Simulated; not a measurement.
U52+, configuration [Kr] 4d4. All-electron calculation, non-relativistic Kohn-Sham, LDA (Slater exchange, Perdew-Wang correlation), spin-unpolarised, spherical densities, point nucleus; relativity is left out, which matters for an element this heavy. Program: a radial shooting solver on a logarithmic mesh with Libxc functionals.

Radial electron density D(r) = 4 pi r^2 rho(r):

```
   r/bohr * D(r) (the largest magnitude, 169, reaches the edge; | marks zero)
 0.000784 |*
0.0008839 | *
0.0009966 | *
 0.001124 | *
 0.001267 |  *
 0.001429 |   *
 0.001611 |   *
 0.001816 |    *
 0.002031 |      *
  0.00229 |       *
 0.002582 |         *
 0.002911 |          *
 0.003283 |             *
 0.003701 |               *
 0.004173 |                  *
 0.004705 |                    *
 0.005305 |                       *
 0.005981 |                          *
 0.006744 |                             *
 0.007604 |                                *
 0.008573 |                                   *
 0.009666 |                                    *
   0.0109 |                                     *
  0.01229 |                                      *
  0.01385 |                                      *
  0.01562 |                                     *
  0.01761 |                                    *
  0.01986 |                                   *
  0.02239 |                                   *
  0.02504 |                                    *
  0.02824 |                                       *
  0.03184 |                                           *
   0.0359 |                                               *
  0.04047 |                                                   *
  0.04563 |                                                     *
  0.05145 |                                                      *
  0.05801 |                                                    *
  0.06541 |                                                 *
  0.07375 |                                              *
  0.08315 |                                            *
  0.09375 |                                             *
   0.1057 |                                               *
   0.1192 |                                                 *
   0.1344 |                                                 *
   0.1515 |                                           *
   0.1708 |                                   *
   0.1926 |                          *
   0.2172 |                    *
   0.2448 |                  *
   0.2761 |                  *
   0.3088 |                  *
   0.3482 |                *
   0.3925 |           *
   0.4426 |      *
    0.499 |  *
   0.5626 |*
   0.6344 *
   0.7153 *
   0.8064 *
   0.9093 *
    1.025 *
```

D(r) has 4 maxima, at r = 0.0124, 0.0498, 0.123, 0.292 bohr, and minima at 0.0208, 0.0852, 0.251 bohr, inside which lie 1.90, 11.43, 29.49 electrons.

Cost: the calculation behind this took 0.08 s on one thread (processor not recorded).
